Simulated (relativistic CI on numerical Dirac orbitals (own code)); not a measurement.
# Lr101+: sensitivity of the levels to the model

Base calculation: Dirac-Coulomb-Breit CI, separate exchange-only KLI orbitals for each configuration, a model potential for QED, unscaled Slater integrals.

Configurations in the expansion: 1s2, 1s 2s, 1s 2p, 1s 3s, 1s 3p, 1s 3d, 1s 4s, 1s 4p, 1s 4d, 1s 4f, 1s 5s, 1s 5p, 1s 5d, 1s 5f, 1s 5g, 1s 6s, 1s 6p, 1s 6d, 2s2. Levels of other configurations are missing.

Variants: (1) QED terms removed; (2) one mean potential for all configurations. Shifts of the energy above 1s2 1S_0, in eV, for the lowest level and the first level of each name with at least 55 % of one term (blank where a level changes its place among those of its configuration and J or its character, or is not in the variant):

```tsv
Level	Base	Δ(1)	Δ(2)
1s2 1S_0	0	0	0
1s 2s 3S_1	125523	+310	-4
1s 2p 3P°_1	125651	+367	-4
1s 2p 3P°_0	125840	+367	-5
1s 2s 1S_0	125881	+310	-1
1s 2p 3P°_2	133385	+371	-4
1s 2p 1P°_1	133457	+371	-4
1s 3s 3S_1	151258	+367	-4
1s 3p 3P°_1	151286	+384	-4
1s 3p 3P°_0	151333	+384	-4
1s 3s 1S_0	151352	+366	-3
1s 3p 3P°_2	153594	+384	-4
1s 3d 3D_2	153600	+389	-4
1s 3d 3D_1	153611	+389	-4
1s 3p 1P°_1	153617	+384	-4
1s 3d 3D_3	154138	+388	-4
1s 3d 1D_2	154145	+388	-4
1s 4s 3S_1	159885	+380	-4
1s 4p 3P°_1	159896	+387	-4
1s 4p 3P°_0	159914	+387	-4
1s 4s 1S_0	159923	+380	-4
1s 4p 3P°_2	160853	+387	-4
```

At this charge energies of transitions that change n are usually good to better than 1 %, and those within a shell (Δn = 0) to a few per cent.

Ionisation energy from the two ground configurations alone: base 170116 eV; QED terms removed 170506 eV. The NIST ASD value (theoretical) is 170116 eV.

LS names give the leading component of a level, which can be under half, so a name can repeat, a term be missing and a line seem to break the LS rules.

Run times: 3 timed runs behind this took 0.2 to 1.5 s of wall time each, on one thread (processor not recorded).
